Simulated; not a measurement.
Values are calculated unless marked as measured or tabulated.
Exchange energies: the exact (Fock) value of the Kohn-Sham orbitals and density-functional approximations, as 100 (|E| - |E exact|)/|E exact|, negative where the magnitude is too small. Species: Ar [Ar]; Ag+ [Kr] 4d10; Pb3+ [Xe] 4f14 5d10 6s1. Level of theory: non-relativistic Kohn-Sham, exchange-only B88, spin-polarised, spherical densities, point nucleus (a radial shooting solver on a logarithmic mesh with Libxc functionals). Every spin shell is full or empty, so the densities are truly spherical. Functionals are evaluated on that one density, not self-consistently.

[
 {"functional": "exact (hartree)", "Ar": "-30.1252", "Ag+": "-143.713", "Pb3+": "-358.388"},
 {"functional": "LDA", "Ar": "-7.60", "Ag+": "-4.95", "Pb3+": "-3.78"},
 {"functional": "RPBE", "Ar": "-0.03", "Ag+": "-0.20", "Pb3+": "-0.24"},
 {"functional": "PW86", "Ar": "+0.44", "Ag+": "-0.14", "Pb3+": "-0.41"},
 {"functional": "OPTX", "Ar": "+0.09", "Ag+": "+1.20", "Pb3+": "+1.92"},
 {"functional": "WC", "Ar": "-1.50", "Ag+": "-0.86", "Pb3+": "-0.63"},
 {"functional": "SOGGA", "Ar": "-3.40", "Ag+": "-2.30", "Pb3+": "-1.80"},
 {"functional": "B86b", "Ar": "+0.07", "Ag+": "+0.03", "Pb3+": "-0.02"},
 {"functional": "G96", "Ar": "+0.09", "Ag+": "+0.36", "Pb3+": "+0.45"},
 {"functional": "EV93", "Ar": "+0.98", "Ag+": "-0.23", "Pb3+": "-0.53"},
 {"functional": "APBE", "Ar": "+0.57", "Ag+": "+0.35", "Pb3+": "+0.23"},
 {"functional": "TPSS", "Ar": "+0.19", "Ag+": "-0.24", "Pb3+": "-0.44"},
 {"functional": "TASK", "Ar": "-2.92", "Ag+": "-2.26", "Pb3+": "-1.80"},
 {"functional": "MVS", "Ar": "-0.16", "Ag+": "+0.09", "Pb3+": "+0.07"}
]

Run times: 3 timed runs behind this needed 0.17 to 0.35 s of wall time each, on one thread (processor not recorded).
